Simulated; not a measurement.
System: dichloro(dimethoxy)germane, C₂H₆Cl₂GeO₂, charge 0, multiplicity 1. 
Geometry from a B3LYP-D3(BJ)/def2-TZVP optimisation:
```xyz
13

C      2.0641     0.4821     1.6698
O      1.0371    -0.4366     1.2873
Ge    -0.0033    -0.0497    -0.0784
Cl     1.1444     0.3924    -1.8277
Cl    -1.2355    -1.7754    -0.3543
O     -0.9744     1.3885     0.2146
C     -1.9414     1.3800     1.2681
H      1.6539     1.4657     1.9137
H      2.5429     0.0673     2.5559
H      2.8113     0.5927     0.8804
H     -2.3819     2.3757     1.2985
H     -2.7296     0.6479     1.0769
H     -1.4805     1.1643     2.2356
```

Basis-set convergence of Hartree-Fock and CCSD(T) correlation energies (hartree) with the program. Correlated levels leave the core frozen unless marked. Spin-orbit coupling is left out. Frozen are the shells of the preceding noble gas and the d and f shells that filled before the atom's block. Non-relativistic.

| basis | functions | E(HF) | E(corr, CCSD(T)) |
|---|---|---|---|
| def2-SVPD | 226 | -3222.74110 | -1.16927 |
| def2-TZVPPD | 412 | ? | ? |

Problem. Fill in the missing entries.

Solution. 
- def2-TZVPPD, E(HF): -3223.57495
- def2-TZVPPD, E(corr, CCSD(T)): -1.43251
